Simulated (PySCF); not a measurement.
# Electric field gradients of Sn2(NH2)4

Geometry:
```json
{"atom": "Sn1", "x (Å)": "-0.832", "y (Å)": "-0.386", "z (Å)": "1.512"}
{"atom": "N2", "x (Å)": "-2.475", "y (Å)": "0.696", "z (Å)": "0.858"}
{"atom": "N3", "x (Å)": "-0.448", "y (Å)": "-1.223", "z (Å)": "-0.558"}
{"atom": "Sn4", "x (Å)": "0.827", "y (Å)": "0.381", "z (Å)": "-1.502"}
{"atom": "N5", "x (Å)": "2.472", "y (Å)": "-0.704", "z (Å)": "-0.858"}
{"atom": "N6", "x (Å)": "0.446", "y (Å)": "1.218", "z (Å)": "0.569"}
{"atom": "H7", "x (Å)": "-3.368", "y (Å)": "0.522", "z (Å)": "1.309"}
{"atom": "H8", "x (Å)": "-2.638", "y (Å)": "0.845", "z (Å)": "-0.136"}
{"atom": "H9", "x (Å)": "0.109", "y (Å)": "-2.081", "z (Å)": "-0.562"}
{"atom": "H10", "x (Å)": "-1.319", "y (Å)": "-1.437", "z (Å)": "-1.047"}
{"atom": "H11", "x (Å)": "3.362", "y (Å)": "-0.517", "z (Å)": "-1.312"}
{"atom": "H12", "x (Å)": "2.642", "y (Å)": "-0.863", "z (Å)": "0.133"}
{"atom": "H13", "x (Å)": "-0.112", "y (Å)": "2.075", "z (Å)": "0.577"}
{"atom": "H14", "x (Å)": "1.316", "y (Å)": "1.430", "z (Å)": "1.061"}
```

Method: field gradients with picture change at PBE0/pcSseg-1 (x2c-TZVPall-2c with s functions decontracted on Sn), spin–orbit X2C-1e with SNSO screening, gas phase, Gaussian nuclear model, PBE0-D3(BJ)/def2-SVP geometry; PySCF 2.14 with density-fitted X2C routines.

Quadrupole moments (barn): 14N 0.02044.

Question: Give Vzz, the asymmetry η and eQq/h.

Answer: 
```csv
nucleus,atoms,Vzz (au),η,eQq/h (MHz)
14N,N2/N5,-0.900,0.37,-4.32
14N,N3/N6,0.452,0.96,2.17
```

Question: What do the heavy atoms' gradients become without picture change?

Answer: 
| atoms | with picture change | without |
| --- | --- | --- |
| Sn1/Sn4 | -4.132 | -4.487 |

Vzz in au. Without picture change the untransformed operator acts on decoupled orbitals, whose amplitude near the nucleus is too large.

Timing: the PySCF run behind this (14 atoms in its input) took 8.5 min on one thread of Intel Xeon Platinum 8259CL, with a peak memory of 2 GiB. The host was shared with other jobs, which can slow a run.
